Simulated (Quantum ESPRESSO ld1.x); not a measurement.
The numbers below are computed, except where a source is named.
Species: Am XIII. Configuration: [Hg] 5f1 6p2. Level of theory: Dirac Kohn-Sham, PBEsol, spin-unpolarised, spherical densities, point nucleus; open shells fill j = l - 1/2 first (ld1.x of Quantum ESPRESSO 7.5).

Unscreened Slater integrals over Kohn-Sham orbitals (hartree). Large and small components are both included. Empty in this configuration: 5f7/2.

F0(5f5/2,5f5/2): 0.91736
F2(5f5/2,5f5/2): 0.47715
F4(5f5/2,5f5/2): 0.32018
F0(5f5/2,6p1/2): 0.76854
G2(5f5/2,6p1/2): 0.22301
F0(5f5/2,6s1/2): 0.79973
G3(5f5/2,6s1/2): 0.22556
F0(5f5/2,5d5/2): 1.0001
F2(5f5/2,5d5/2): 0.51008
F4(5f5/2,5d5/2): 0.34053
G1(5f5/2,5d5/2): 0.62805
G3(5f5/2,5d5/2): 0.39521
G5(5f5/2,5d5/2): 0.28484
F0(5f5/2,5f7/2): 0.91161
F2(5f5/2,5f7/2): 0.47432
F4(5f5/2,5f7/2): 0.31831
G2(5f5/2,5f7/2): 0.47360
G4(5f5/2,5f7/2): 0.31790
G6(5f5/2,5f7/2): 0.23677
F0(6p1/2,6p1/2): 0.69245
F0(6p1/2,6s1/2): 0.71197
G1(6p1/2,6s1/2): 0.49505
F0(6p1/2,5d5/2): 0.80842
G3(6p1/2,5d5/2): 0.11600
F0(6p1/2,5f7/2): 0.76571
G4(6p1/2,5f7/2): 0.17693
F0(6s1/2,6s1/2): 0.73406
F0(6s1/2,5d5/2): 0.84549
G2(6s1/2,5d5/2): 0.15680
F0(6s1/2,5f7/2): 0.79648
G3(6s1/2,5f7/2): 0.23031
F0(5d5/2,5d5/2): 1.1151
F2(5d5/2,5d5/2): 0.59324
F4(5d5/2,5d5/2): 0.40660
F0(5d5/2,5f7/2): 0.99232
F2(5d5/2,5f7/2): 0.50407
F4(5d5/2,5f7/2): 0.33580
G1(5d5/2,5f7/2): 0.61851
G3(5d5/2,5f7/2): 0.38894
G5(5d5/2,5f7/2): 0.28032
F0(5f7/2,5f7/2): 0.90600
F2(5f7/2,5f7/2): 0.47173
F4(5f7/2,5f7/2): 0.31666
F6(5f7/2,5f7/2): 0.23587

Cost: the run behind this needed 0.91 s of wall time on one thread (processor not recorded).
